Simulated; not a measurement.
Geometry (Å), basis def2-TZVPD:
```xyz
13

C     -2.42957     0.23162    -0.22363
C     -1.02485     0.41972     0.35358
C     -0.01323    -0.33430    -0.50003
S      1.66926    -0.19645     0.26799
H     -2.72076    -0.81937    -0.22369
H     -3.15000     0.77896     0.38257
H     -2.49481     0.60946    -1.24472
H     -0.77171     1.48265     0.37505
H     -0.99175     0.05270     1.38202
H      0.06070     0.03954    -1.51905
H     -0.19532    -1.40975    -0.51169
H      1.90784     1.11569     0.04633
H      2.45362    -0.60893    -0.75423
```

Output of a run of the program:

```
WARN dft: RAYON_NUM_THREADS=4 ignored (pool sized by the plan → 4); use --threads N
Functional definition: HSE06
integrals: 0.20 GiB planned
1296 factors; their error is unknown
integrals: 0.24 GiB planned
208 factors; integrals over basis functions are off by at most 9.4e-7 eV
mean field: 1.70 GiB planned
mean field evaluation 1: about -14061.1724 eV, gradient 8.6e1 eV
mean field evaluation 2: about -13949.9471 eV, gradient 1.9e2 eV
mean field evaluation 4: about -14078.7322 eV, gradient 1.2e1 eV
mean field evaluation 8: about -14079.0205 eV, gradient 2.3e-1 eV
mean field evaluation 16: about -14079.0184 eV, gradient 5.5e-4 eV
mean field -14079.01835621 eV, -517.3943814893 hartree, gradient 3.8e-5 eV, S^2 0.000000; 0 other end points of the search recorded, 0 dependent functions left out
the calculation of the forces begins
reference -14079.01840209 eV, -517.3943831756 hartree; 21, 21 occupied and 217, 217 virtual orbitals, 1296 factors
Total energy: -14079.01840209 eV, -517.3943831756 hartree
Atom 0 at    -2.429569     0.231619    -0.223628 Å, force     0.218566     0.007574     0.055894 eV/Å
Atom 1 at    -1.024854     0.419718     0.353576 Å, force    -0.039887    -0.117586    -0.165579 eV/Å
Atom 2 at    -0.013233    -0.334303    -0.500030 Å, force     0.116213     0.143072     0.238328 eV/Å
Atom 3 at     1.669258    -0.196448     0.267993 Å, force    -0.288749    -0.035395    -0.087824 eV/Å
Atom 4 at    -2.720757    -0.819370    -0.223690 Å, force    -0.012878    -0.039429    -0.000003 eV/Å
Atom 5 at    -3.150004     0.778964     0.382575 Å, force    -0.022541     0.023637     0.028123 eV/Å
Atom 6 at    -2.494808     0.609463    -1.244722 Å, force    -0.004263     0.014411    -0.037646 eV/Å
Atom 7 at    -0.771711     1.482647     0.375049 Å, force     0.010820     0.052490     0.001346 eV/Å
Atom 8 at    -0.991748     0.052701     1.382025 Å, force    -0.000205    -0.017990     0.050383 eV/Å
Atom 9 at     0.060699     0.039536    -1.519050 Å, force     0.019939     0.028275    -0.065647 eV/Å
Atom 10 at    -0.195319    -1.409748    -0.511693 Å, force     0.000376    -0.073368     0.009343 eV/Å
Atom 11 at     1.907837     1.115695     0.046332 Å, force     0.005021     0.001788    -0.017084 eV/Å
Atom 12 at     2.453624    -0.608934    -0.754226 Å, force    -0.002413     0.012521    -0.009634 eV/Å
Dipole moment:     0.824322    -0.006970    -0.205836 e Å
```

Q: Write an input that produces this run.

A: This is not unique; one that fits is 
Input:
```yaml
crystal:
  periodic: [false, false, false]
  atoms:
    - {symbol: C, position_ang: [-2.42956915, 0.23161949, -0.22362836]}
    - {symbol: C, position_ang: [-1.02485410, 0.41971847, 0.35357583]}
    - {symbol: C, position_ang: [-0.01323258, -0.33430258, -0.50003007]}
    - {symbol: S, position_ang: [1.66925762, -0.19644793, 0.26799349]}
    - {symbol: H, position_ang: [-2.72075701, -0.81937018, -0.22368972]}
    - {symbol: H, position_ang: [-3.15000360, 0.77896397, 0.38257465]}
    - {symbol: H, position_ang: [-2.49480775, 0.60946303, -1.24472208]}
    - {symbol: H, position_ang: [-0.77171117, 1.48264684, 0.37504922]}
    - {symbol: H, position_ang: [-0.99174765, 0.05270141, 1.38202476]}
    - {symbol: H, position_ang: [0.06069889, 0.03953640, -1.51904958]}
    - {symbol: H, position_ang: [-0.19531939, -1.40974798, -0.51169328]}
    - {symbol: H, position_ang: [1.90783705, 1.11569498, 0.04633173]}
    - {symbol: H, position_ang: [2.45362390, -0.60893391, -0.75422594]}
basis:
  gaussian:
    orbitals: def2-TZVPD
hamiltonian:
  xc: {name: HSE06}
total_charge: 1
output: {forces: true}
```
